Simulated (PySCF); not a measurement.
PySCF job for Al(H)(Me)(SMe) (C2H7AlS), SMILES [CH3][AlH][S]C, PBE/def2-TZVP. Coordinates come from a PBE-D3(BJ)/def2-SVP optimisation. The structure was generated by enumeration; whether it is a known compound was not checked. One conformer was computed; it need not be the lowest.

```python
import numpy as np
from pyscf import gto, scf, dft, lo
from pyscf.data import radii
from pyscf.prop.polarizability import rks as pol

mol = gto.M(
    atom='''
    Al   -0.56783525    0.58009048    0.62672129
    H    -2.05656620    0.02818431    0.85005033
    C     0.16707039    2.20424365    1.44122071
    H     0.12310788    2.14440138    2.54982618
    H    -0.42751953    3.09598651    1.14819311
    H     1.22129275    2.38744574    1.15112822
    S     0.72034383   -0.60126220   -0.70174776
    C    -0.37426794   -1.99288199   -1.21435556
    H    -1.37891216   -1.92002510   -0.75462732
    H     0.09582299   -2.94705027   -0.90915573
    H    -0.47768326   -1.97809341   -2.31601845
    ''',
    basis='def2-TZVP',
    charge=0,
    spin=0,
    max_memory=1600,
    verbose=4,
)
mf = dft.RKS(mol, xc='pbe').density_fit(auxbasis='def2-universal-jkfit')
mf.grids.level = 3
mf.conv_tol = 1e-10
mf.max_cycle = 100
mf.kernel()
mf.analyze()

# [left out here: the lines that compute and print the populations, bond orders and multipoles]
```

Output:

```
PySCF version 2.14.0

[INPUT] verbose = 4
[INPUT] num. atoms = 11
[INPUT] num. electrons = 48
[INPUT] charge = 0
[INPUT] spin (= nelec alpha-beta = 2S) = 0
[INPUT] symmetry False subgroup None
[INPUT] Mole.unit = angstrom
[INPUT] Symbol           X                Y                Z      unit          X                Y                Z       unit  Magmom
[INPUT]  1 Al    -0.567835250000   0.580090480000   0.626721290000 AA   -1.073053106374   1.096212134667   1.184331594534 Bohr   0.0
[INPUT]  2 H     -2.056566200000   0.028184310000   0.850050330000 AA   -3.886346875037   0.053260626910   1.606362315796 Bohr   0.0
[INPUT]  3 C      0.167070390000   2.204243650000   1.441220710000 AA    0.315717280624   4.165416810312   2.723512426951 Bohr   0.0
[INPUT]  4 H      0.123107880000   2.144401380000   2.549826180000 AA    0.232640176976   4.052331309339   4.818473145446 Bohr   0.0
[INPUT]  5 H     -0.427519530000   3.095986510000   1.148193110000 AA   -0.807894824603   5.850566589248   2.169770516013 Bohr   0.0
[INPUT]  6 H      1.221292750000   2.387445740000   1.151128220000 AA    2.307908815417   4.511618585860   2.175317070058 Bohr   0.0
[INPUT]  7 S      0.720343830000  -0.601262200000  -0.701747760000 AA    1.361252554220  -1.136220887053  -1.326111074927 Bohr   0.0
[INPUT]  8 C     -0.374267940000  -1.992881990000  -1.214355560000 AA   -0.707263903805  -3.766001159678  -2.294799426243 Bohr   0.0
[INPUT]  9 H     -1.378912160000  -1.920025100000  -0.754627320000 AA   -2.605766332232  -3.628321591291  -1.426038960915 Bohr   0.0
[INPUT] 10 H      0.095822990000  -2.947050270000  -0.909155730000 AA    0.181079207537  -5.569117885626  -1.718055334279 Bohr   0.0
[INPUT] 11 H     -0.477683260000  -1.978093410000  -2.316018450000 AA   -0.902690535689  -3.738054793707  -4.376640569940 Bohr   0.0

nuclear repulsion = 193.358225892098
number of shells = 76
number of NR pGTOs = 274
number of NR cGTOs = 178
basis = def2-TZVP
ecp = {}


[settings echo left out]
init E= -720.544105384464
  HOMO = -0.282663140058482  LUMO = -0.0860495769171983  gap/eV = 5.35013
cycle= 1 E= -720.611433066145  delta_E= -0.0673  |g|= 0.581  |ddm|=  2.4
  HOMO = -0.160210562268894  LUMO = -0.0418270740242015  gap/eV = 3.22138
cycle= 2 E= -720.456358586554  delta_E= 0.155  |g|= 0.92  |ddm|= 1.27
  HOMO = -0.214981807837972  LUMO = -0.0532113904091602  gap/eV = 4.40200
cycle= 3 E= -720.702261537323  delta_E= -0.246  |g|= 0.0884  |ddm|= 0.854
  HOMO = -0.214802974217292  LUMO = -0.0607060504376804  gap/eV = 4.19319
cycle= 4 E= -720.704482153161  delta_E= -0.00222  |g|= 0.0414  |ddm|= 0.131
  HOMO = -0.216839058510608  LUMO = -0.0586510029278173  gap/eV = 4.30452
cycle= 5 E= -720.705019647319  delta_E= -0.000537  |g|= 0.0152  |ddm|= 0.0504
  HOMO = -0.215275810844581  LUMO = -0.058670546992456  gap/eV = 4.26145
cycle= 6 E= -720.70509007123  delta_E= -7.04e-05  |g|= 0.00319  |ddm|= 0.0166
  HOMO = -0.215691563921791  LUMO = -0.0588045804264823  gap/eV = 4.26911
cycle= 7 E= -720.705092390484  delta_E= -2.32e-06  |g|= 0.000925  |ddm|= 0.00346
  HOMO = -0.215566333476378  LUMO = -0.0587632624693164  gap/eV = 4.26683
cycle= 8 E= -720.705092659988  delta_E= -2.7e-07  |g|= 0.000204  |ddm|= 0.0011
  HOMO = -0.215573260176377  LUMO = -0.0587698255854612  gap/eV = 4.26684
cycle= 9 E= -720.705092666636  delta_E= -6.65e-09  |g|= 0.000134  |ddm|= 0.000225
  HOMO = -0.215585300614027  LUMO = -0.0587739111238257  gap/eV = 4.26706
cycle= 10 E= -720.705092672047  delta_E= -5.41e-09  |g|= 1.82e-05  |ddm|= 0.000118
  HOMO = -0.215584486392956  LUMO = -0.0587723776456421  gap/eV = 4.26707
cycle= 11 E= -720.705092672142  delta_E= -9.54e-11  |g|= 5.42e-06  |ddm|= 2.2e-05
  HOMO = -0.21558338907473  LUMO = -0.0587724622993626  gap/eV = 4.26704
Extra cycle  E= -720.705092672133  delta_E= 9.55e-12  |g|= 8.7e-06  |ddm|= 1.26e-05
converged SCF energy = -720.705092672133
**** SCF Summaries ****
Total Energy =                        -720.705092672132878
Nuclear Repulsion Energy =             193.358225892097863
One-electron Energy =                -1379.296039194360674
Two-electron Energy =                  465.232720630130018
Two-electron Coulomb Energy =          522.584058746721666
DFT Exchange-Correlation Energy =      -57.351338116591656
HOMO-LUMO gap [eV] =                     4.267042660638483
**** MO energy ****
MO #1   energy= -88.02729983462    occ= 2
MO #2   energy= -55.3635694991648  occ= 2
MO #3   energy= -9.91380645672123  occ= 2
MO #4   energy= -9.86623727049504  occ= 2
MO #5   energy= -7.65399351516661  occ= 2
MO #6   energy= -5.67553829069289  occ= 2
MO #7   energy= -5.66973683472691  occ= 2
MO #8   energy= -5.66821007747649  occ= 2
MO #9   energy= -3.92423475809466  occ= 2
MO #10  energy= -2.53183816969631  occ= 2
MO #11  energy= -2.52460997851724  occ= 2
MO #12  energy= -2.52182376737142  occ= 2
MO #13  energy= -0.692294227520261 occ= 2
MO #14  energy= -0.612012667779187 occ= 2
MO #15  energy= -0.562714645245062 occ= 2
[...]
pop of  0 Al 2pz          1.99968
pop of  0 Al 3px          0.62161
pop of  0 Al 3py          0.46947
pop of  0 Al 3pz          0.34583
pop of  0 Al 4px          0.00798
pop of  0 Al 4py          0.00542
pop of  0 Al 4pz          0.00435
pop of  0 Al 5px          0.00068
pop of  0 Al 5py          0.00036
pop of  0 Al 5pz          0.00034
pop of  0 Al 6px          0.00020
pop of  0 Al 6py          0.00024
pop of  0 Al 6pz          0.00016
pop of  0 Al 3dxy         0.00578
pop of  0 Al 3dyz         0.00263
pop of  0 Al 3dz^2        0.00709
pop of  0 Al 3dxz         0.00319
pop of  0 Al 3dx2-y2      0.00332
pop of  0 Al 4dxy         0.00105
pop of  0 Al 4dyz         0.00054
pop of  0 Al 4dz^2        0.00046
pop of  0 Al 4dxz         0.00060
pop of  0 Al 4dx2-y2      0.00127
pop of  0 Al 4f-3         0.00020
pop of  0 Al 4f-2         0.00050
pop of  0 Al 4f-1         0.00039
pop of  0 Al 4f+0         0.00014
pop of  0 Al 4f+1         0.00031
pop of  0 Al 4f+2         0.00038
pop of  0 Al 4f+3         0.00029
pop of  1 H 1s            1.13239
pop of  1 H 2s            0.00115
pop of  1 H 3s            0.00075
pop of  1 H 2px           0.00194
pop of  1 H 2py           0.00032
pop of  1 H 2pz           0.00006
pop of  2 C 1s            1.99985
pop of  2 C 2s            1.09350
pop of  2 C 3s            0.00110
pop of  2 C 4s            0.00290
pop of  2 C 5s            0.00027
pop of  2 C 2px           1.14745
pop of  2 C 2py           1.23397
pop of  2 C 2pz           1.14988
pop of  2 C 3px           0.00123
pop of  2 C 3py           0.00178
pop of  2 C 3pz           0.00101
pop of  2 C 4px           0.00027
pop of  2 C 4py           0.00008
pop of  2 C 4pz           0.00012
pop of  2 C 3dxy          0.00048
pop of  2 C 3dyz          0.00020
pop of  2 C 3dz^2         0.00059
pop of  2 C 3dxz          0.00043
pop of  2 C 3dx2-y2       0.00037
pop of  2 C 4dxy          0.00026
pop of  2 C 4dyz          0.00012
pop of  2 C 4dz^2         0.00036
pop of  2 C 4dxz          0.00006
pop of  2 C 4dx2-y2       0.00031
pop of  2 C 4f-3          0.00010
pop of  2 C 4f-2          0.00002
pop of  2 C 4f-1          0.00006
pop of  2 C 4f+0          0.00092
pop of  2 C 4f+1          0.00002
pop of  2 C 4f+2          0.00001
pop of  2 C 4f+3          0.00070
pop of  3 H 1s            0.86030
pop of  3 H 2s            0.00335
pop of  3 H 3s            0.00209
pop of  3 H 2px           0.00007
pop of  3 H 2py           0.00023
pop of  3 H 2pz           0.00050
pop of  4 H 1s            0.86024
pop of  4 H 2s            0.00335
pop of  4 H 3s            0.00209
pop of  4 H 2px           0.00021
pop of  4 H 2py           0.00045
pop of  4 H 2pz           0.00014
pop of  5 H 1s            0.86099
pop of  5 H 2s            0.00391
pop of  5 H 3s            0.00220
pop of  5 H 2px           0.00045
pop of  5 H 2py           0.00017
pop of  5 H 2pz           0.00011
pop of  6 S 1s            1.99999
pop of  6 S 2s            1.99961
pop of  6 S 3s            1.69823
pop of  6 S 4s            0.00188
pop of  6 S 5s            0.00022
pop of  6 S 2px           1.99984
pop of  6 S 2py           1.99982
pop of  6 S 2pz           1.99985
pop of  6 S 3px           1.54172
pop of  6 S 3py           1.29524
pop of  6 S 3pz           1.62151
pop of  6 S 4px           0.00187
pop of  6 S 4py           0.00428
pop of  6 S 4pz           0.00250
pop of  6 S 5px           0.00045
pop of  6 S 5py           0.00044
pop of  6 S 5pz           0.00040
pop of  6 S 6px           0.00012
pop of  6 S 6py           0.00008
pop of  6 S 6pz           0.00010
pop of  6 S 3dxy          0.00812
pop of  6 S 3dyz          0.00296
pop of  6 S 3dz^2         0.00443
pop of  6 S 3dxz          0.00547
pop of  6 S 3dx2-y2       0.00280
pop of  6 S 4dxy          0.00032
pop of  6 S 4dyz          0.00030
pop of  6 S 4dz^2         0.00021
pop of  6 S 4dxz          0.00040
pop of  6 S 4dx2-y2       0.00036
pop of  6 S 4f-3          0.00001
pop of  6 S 4f-2          0.00055
pop of  6 S 4f-1          0.00035
pop of  6 S 4f+0          0.00016
pop of  6 S 4f+1          0.00010
pop of  6 S 4f+2          0.00015
pop of  6 S 4f+3          0.00013
pop of  7 C 1s            1.99985
pop of  7 C 2s            1.08215
pop of  7 C 3s            0.00234
pop of  7 C 4s            0.00137
pop of  7 C 5s            0.00006
pop of  7 C 2px           1.09296
pop of  7 C 2py           1.04913
pop of  7 C 2pz           1.14119
pop of  7 C 3px           0.00188
pop of  7 C 3py           0.00181
pop of  7 C 3pz           0.00158
pop of  7 C 4px           0.00054
pop of  7 C 4py           0.00022
pop of  7 C 4pz           0.00032
pop of  7 C 3dxy          0.00158
pop of  7 C 3dyz          0.00109
pop of  7 C 3dz^2         0.00133
pop of  7 C 3dxz          0.00101
pop of  7 C 3dx2-y2       0.00097
pop of  7 C 4dxy          0.00007
pop of  7 C 4dyz          0.00011
pop of  7 C 4dz^2         0.00019
pop of  7 C 4dxz          0.00010
pop of  7 C 4dx2-y2       0.00029
pop of  7 C 4f-3          0.00010
pop of  7 C 4f-2          0.00004
pop of  7 C 4f-1          0.00004
pop of  7 C 4f+0          0.00110
pop of  7 C 4f+1          0.00009
pop of  7 C 4f+2          0.00003
pop of  7 C 4f+3          0.00081
pop of  8 H 1s            0.86298
pop of  8 H 2s            0.00399
pop of  8 H 3s            0.00254
pop of  8 H 2px           0.00053
pop of  8 H 2py           0.00013
pop of  8 H 2pz           0.00016
pop of  9 H 1s            0.85911
pop of  9 H 2s            0.00403
pop of  9 H 3s            0.00258
pop of  9 H 2px           0.00023
pop of  9 H 2py           0.00043
pop of  9 H 2pz           0.00010
pop of  10 H 1s           0.85916
pop of  10 H 2s           0.00403
pop of  10 H 3s           0.00258
pop of  10 H 2px          0.00008
pop of  10 H 2py          0.00009
pop of  10 H 2pz          0.00059
 [note: PySCF takes these on meta-Lowdin orbitals]
 ** Mulliken atomic charges  **
charge of    0Al =      0.55854
charge of    1H =     -0.13662
charge of    2C =     -0.63842
charge of    3H =      0.13346
charge of    4H =      0.13353
charge of    5H =      0.13217
charge of    6S =     -0.19497
charge of    7C =     -0.38436
charge of    8H =      0.12967
charge of    9H =      0.13352
charge of   10H =      0.13347
Dipole moment(X, Y, Z, Debye): -0.80135, -0.16910,  0.20550
Mulliken charges [ 0.3581 -0.0977 -0.5662  0.1373  0.1373  0.1455 -0.2146 -0.3266  0.145
  0.1411  0.141 ] spin [0. 0. 0. 0. 0. 0. 0. 0. 0. 0. 0.]
lowdin charges [-0.0377 -0.1061 -0.5173  0.143   0.1431  0.1417  0.3955 -0.5054  0.1161
  0.1136  0.1135] spin [0. 0. 0. 0. 0. 0. 0. 0. 0. 0. 0.]
meta_lowdin charges [ 0.5585 -0.1366 -0.6384  0.1335  0.1335  0.1322 -0.195  -0.3844  0.1297
  0.1335  0.1335] spin [0. 0. 0. 0. 0. 0. 0. 0. 0. 0. 0.]
IAO charges [ 0.721  -0.1939 -0.797   0.1609  0.1609  0.1602 -0.2016 -0.4904  0.1557
  0.1621  0.162 ] spin [0. 0. 0. 0. 0. 0. 0. 0. 0. 0. 0.]
bond order Al1-H2: Mayer 0.927, Wiberg (Lowdin) 0.918
bond order Al1-C3: Mayer 0.986, Wiberg (Lowdin) 1.220
bond order Al1-H4: Mayer 0.024, Wiberg (Lowdin) 0.114
bond order C3-H4: Mayer 0.937, Wiberg (Lowdin) 0.885
bond order Al1-H5: Mayer 0.024, Wiberg (Lowdin) 0.115
bond order C3-H5: Mayer 0.937, Wiberg (Lowdin) 0.885
bond order Al1-H6: Mayer 0.015, Wiberg (Lowdin) 0.109
bond order C3-H6: Mayer 0.941, Wiberg (Lowdin) 0.890
bond order Al1-S7: Mayer 1.270, Wiberg (Lowdin) 1.705
bond order Al1-C8: Mayer 0.025, Wiberg (Lowdin) 0.211
bond order S7-C8: Mayer 1.001, Wiberg (Lowdin) 1.420
bond order C8-H9: Mayer 0.947, Wiberg (Lowdin) 0.924
bond order C8-H10: Mayer 0.954, Wiberg (Lowdin) 0.940
bond order C8-H11: Mayer 0.954, Wiberg (Lowdin) 0.940
dipole / D [-0.8014 -0.1691  0.2055] traceless quadrupole (Buckingham) / D A [[-5.4708  0.1183  2.9451]
 [ 0.1183  3.9682  1.5636]
 [ 2.9451  1.5636  1.5026]]
ESP charges [ 0.7269 -0.236  -0.7936  0.181   0.1796  0.1886 -0.3174 -0.3483  0.099
  0.1592  0.161 ]
Isotropic polarizability 76.9990183947
Polarizability anisotropy 16.2194501105
 [note: PySCF takes this from the diagonal elements only, so it depends on the axes; the off-diagonal elements (xy 1.32, xz -3.62, yz 19.23 bohr^3) make the true, rotation-invariant anisotropy much larger]
```

The run converged.
